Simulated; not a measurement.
The iron ion Fe2+, configuration [Ar] 3d6.

All-electron calculation, scalar-relativistic Kohn-Sham, SOGGA, spin-polarised, spherical densities, point nucleus; open shells are filled with parallel spins first. Program: a radial shooting solver on a logarithmic mesh with Libxc functionals.

Energy parts (hartree):
| part | energy |
|---|---|
| total | -1270.31776 |
| kinetic | 1285.52822 |
| electron-nucleus | -3023.47866 |
| Hartree | 521.58277 |
| exchange-correlation | -53.95009 |

Orbitals (lengths in bohr, moments of r in powers of bohr; r(max) is where P^2 peaks):
orbital  occ.  eigenvalue (hartree)     <r^2>      <r>   r(max)
1s up       1             -257.5908  0.004602  0.05849  0.03829
1s down     1             -257.5911  0.004602  0.05849  0.03829
2s up       1             -30.76274   0.08440   0.2673   0.2226
2s down     1             -30.69075   0.08412   0.2669   0.2224
2p up       3             -26.31463   0.06838   0.2358   0.1799
2p down     3             -26.25998   0.06809   0.2354   0.1797
3s up       1              -4.17750    0.7601   0.8114   0.7014
3s down     1              -4.01728    0.7650   0.8138   0.7022
3p up       3              -2.93344    0.8660   0.8571   0.7138
3p down     3              -2.77571    0.8764   0.8617   0.7152
3d up       5              -0.99410     1.460    1.064   0.7090
3d down     1              -0.84735     1.623    1.112   0.7177

The highest occupied level is 3d down at -23.058 eV. The density falls to 0.001 e/bohr^3 at r = 3.03 bohr. Summed over all electrons, <r^2> = 16.26 bohr^2, which gives a Langevin (diamagnetic) susceptibility term of -12.9 x 10^-6 cm^3/mol.

The calculation behind this took 0.15 s of wall time on one thread (processor not recorded).
